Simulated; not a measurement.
Dispersion coefficients C6 (hartree bohr^6) between ground-configuration atoms and ions, from the Casimir-Polder integral (3/pi) of alpha_A(iw) alpha_B(iw). Calculated with a radial shooting solver on a logarithmic mesh with Libxc functionals: non-relativistic Kohn-Sham, LB94 model potential, spin-polarised, spherical densities, point nucleus; open shells are filled with parallel spins first (spin-orbit coupling, left out, can overturn this in heavy ions). Response by self-consistent Sternheimer equations with the Hartree and adiabatic LDA kernel. For heavy and open-shell atoms this level of theory can miss by tens of per cent.

C6       Pt    Au+   Hg2+   Tl3+   Pb4+   Bi5+   At7+   Rn8+
Pt    368.7
Au+   159.5  82.01
Hg2+  111.0  60.03  44.74
Tl3+  82.56  46.21  34.90  27.52
Pb4+  64.17  36.83  28.11  22.35  18.27
Bi5+  51.49  30.13  23.19  18.56  15.26  12.81
At7+  35.47  21.32  16.62  13.44  11.15  9.426  7.025
Rn8+  30.18  18.32  14.35  11.65  9.698  8.225  6.161  5.415

Static polarisabilities (bohr^3): Pt ([Xe] 4f14 5d9 6s1) 42.87, Au+ ([Xe] 4f14 5d10) 11.27, Hg2+ ([Xe] 4f14 5d10) 6.956, Tl3+ ([Xe] 4f14 5d10) 4.780, Pb4+ ([Xe] 4f14 5d10) 3.514, Bi5+ ([Xe] 4f14 5d10) 2.706, At7+ ([Xe] 4f14 5d10) 1.759, Rn8+ ([Xe] 4f14 5d10) 1.465. The combination rule 2 Ca Cb / ((alpha_b/alpha_a) Ca + (alpha_a/alpha_b) Cb) gives 6.159 for At7+-Rn8+, against 6.161 from the integral.

Timing: 8 timed runs behind this needed 1.2 to 4.1 s of wall time each (median 1.3 s), on one thread (processor not recorded).
